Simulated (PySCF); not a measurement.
The aim was a calculation of H3BeFOSi (SMILES [F][Be][O][SiH3]), singlet, geometry from GFN2-xTB (such geometries of metal compounds can be far from the true shape) with BLYP/6-31G, TDA (PySCF).

Input for PySCF:
```python
from pyscf import gto, scf, dft, tdscf

mol = gto.M(
    atom='''
Be    0.607897    0.199153    1.187850
F     1.368338    0.427130    2.316873
O    -0.049722   -0.037683   -0.018912
Si   -0.810153   -0.246512   -1.434417
H    -2.224635   -0.422597   -1.105635
H    -0.225601   -1.434675   -2.056561
H    -0.556474    0.969135   -2.207914
''',
    basis='6-31g',
    charge=0,
    spin=0,
    verbose=4,
)

mf = dft.RKS(mol)
mf.xc = 'blyp'
mf.kernel()
td = mf.TDA()
td.nstates = 5
td.analyze()
td.kernel()
```

Output, abridged:

```
XC functionals = blyp
    A. D. Becke,  Phys. Rev. A 38, 3098 (1988)
    C. Lee, W. Yang, and R. G. Parr,  Phys. Rev. B 37, 785 (1988)
    B. Miehlich, A. Savin, H. Stoll, and H. Preuss,  Chem. Phys. Lett. 157, 200 (1989)
radial grids:
    Treutler-Ahlrichs [JCP 102, 346 (1995); DOI:10.1063/1.469408] (M4) radial grids

becke partition: Becke, JCP 88, 2547 (1988); DOI:10.1063/1.454033
pruning grids: <function nwchem_prune>
grids dens level: 3
symmetrized grids: False
atomic radii adjust function: <function treutler_atomic_radii_adjust>
small_rho_cutoff = 0
Set gradient conv threshold to 3.16228e-05
Initial guess from minao.
tot grids = 90672
init E= -481.305857336218
  HOMO = -0.341008553357311  LUMO = -0.0692445505429964  gap/eV = 7.39508
cycle= 1 E= -480.892689848747  delta_E= 0.413  |g|= 1.17  |ddm|= 2.65
  HOMO = -0.0668351335439236  LUMO = 0.00621611918439013  gap/eV = 1.98783
cycle= 2 E= -479.476210210748  delta_E= 1.42  |g|= 2.82  |ddm|= 3.14
  HOMO = -0.284266298847583  LUMO = -0.0340256953528812  gap/eV = 6.80939
cycle= 3 E= -481.132347143735  delta_E= -1.66  |g|= 0.241  |ddm|= 2.66
  HOMO = -0.249447162266736  LUMO = -0.0221094819726644  gap/eV = 6.18617
cycle= 4 E= -481.133488779702  delta_E= -0.00114  |g|= 0.264  |ddm|= 0.377
  HOMO = -0.2586653299953  LUMO = -0.0230135687920936  gap/eV = 6.41241
cycle= 5 E= -481.145629617167  delta_E= -0.0121  |g|= 0.0228  |ddm|= 0.151
  HOMO = -0.260636154152597  LUMO = -0.0245878730262485  gap/eV = 6.42320
cycle= 6 E= -481.145808903829  delta_E= -0.000179  |g|= 0.00469  |ddm|= 0.0372
  HOMO = -0.260761740758307  LUMO = -0.0244661891211853  gap/eV = 6.42993
cycle= 7 E= -481.145814962514  delta_E= -6.06e-06  |g|= 0.00103  |ddm|= 0.00669
  HOMO = -0.260857872873111  LUMO = -0.024490365758953  gap/eV = 6.43189
cycle= 8 E= -481.145815199725  delta_E= -2.37e-07  |g|= 0.000142  |ddm|= 0.000885
  HOMO = -0.260873838606438  LUMO = -0.0244998298845984  gap/eV = 6.43206
cycle= 9 E= -481.145815204041  delta_E= -4.32e-09  |g|= 2.79e-05  |ddm|= 0.000159
  HOMO = -0.260876229139663  LUMO = -0.0245002471413787  gap/eV = 6.43212
cycle= 10 E= -481.145815204193  delta_E= -1.52e-10  |g|= 1.18e-06  |ddm|= 2.1e-05
  HOMO = -0.260876090936807  LUMO = -0.0245002196348665  gap/eV = 6.43212
Extra cycle  E= -481.145815204195  delta_E= -1.36e-12  |g|= 2.4e-06  |ddm|= 2.54e-06
converged SCF energy = -481.145815204195
Traceback (most recent call last):
  File "input.py", line 24, in <module>
  File "site-packages/pyscf/tdscf/rhf.py", line 416, in analyze
TypeError: unsupported operand type(s) for *: 'NoneType' and 'float'
```

Task: What went wrong, and how is it mended?

Result: td.analyze() was called ahead of td.kernel(). The run stops with an error: `TypeError: unsupported operand type(s) for *: 'NoneType' and 'float'`. Mend: kernel first.
```diff
 td.nstates = 5
+td.kernel()
 td.analyze()
-td.kernel()
```
The mended run converges to -481.14582 Eh.
